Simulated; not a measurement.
Values are calculated unless marked as measured or tabulated.
A nucleus of charge 101.2 with 100 electrons, configuration [Rn] 5f13 7s1.

Code: a radial shooting solver on a logarithmic mesh with Libxc functionals. Model: Dirac Kohn-Sham, LDA (Slater exchange, Perdew-Wang correlation), spin-unpolarised, spherical densities, point nucleus; open shells fill j = l - 1/2 first.

Energy parts (eV):
part                       energy
total                  -980409.70
kinetic                1283474.72
electron-nucleus      -2608392.65
Hartree                 359667.12
exchange-correlation    -15158.89

Orbitals (lengths in bohr, moments of r in powers of bohr; <r^-3> diverges for s and p1/2):
orbital,occ.,eigenvalue (eV),<r^-3>,small-component weight
1s1/2,2,-146890.4,-,1.61e-01
2s1/2,2,-28487.95,-,3.86e-02
2p1/2,2,-27538.72,-,3.87e-02
2p3/2,4,-21310.48,50220,3.13e-02
3s1/2,2,-7405.096,-,1.34e-02
3p1/2,2,-6976.515,-,1.34e-02
3p3/2,4,-5505.715,12990,1.12e-02
3d3/2,4,-4858.791,2336,1.11e-02
3d5/2,6,-4579.364,1690,1.05e-02
4s1/2,2,-1990.652,-,5.05e-03
4p1/2,2,-1793.038,-,4.94e-03
4p3/2,4,-1391.349,3612,4.08e-03
4d3/2,4,-1087.313,622.8,3.87e-03
4d5/2,6,-1016.675,436.3,3.68e-03
4f5/2,6,-615.5864,113.9,3.33e-03
4f7/2,8,-595.8179,105.1,3.25e-03
5s1/2,2,-466.3874,-,1.78e-03
5p1/2,2,-384.4318,-,1.67e-03
5p3/2,4,-278.6477,943.9,1.34e-03
5d3/2,4,-160.8747,140.0,1.11e-03
5d5/2,6,-145.3524,95.93,1.04e-03
6s1/2,2,-71.9412,-,4.27e-04
6p1/2,2,-47.5632,-,3.40e-04
6p3/2,4,-31.5337,129.9,2.27e-04
5f5/2,6,-16.3643,13.46,5.63e-04
5f7/2,7,-14.1568,11.90,5.30e-04
7s1/2,1,-11.5754,-,5.36e-05

The highest occupied level is 7s1/2 at -11.575 eV. Summed over all electrons, <r^2> = 63.95 bohr^2, which gives a Langevin (diamagnetic) susceptibility term of -50.6 x 10^-6 cm^3/mol.

The run behind this took 0.3 s on one thread (processor not recorded).
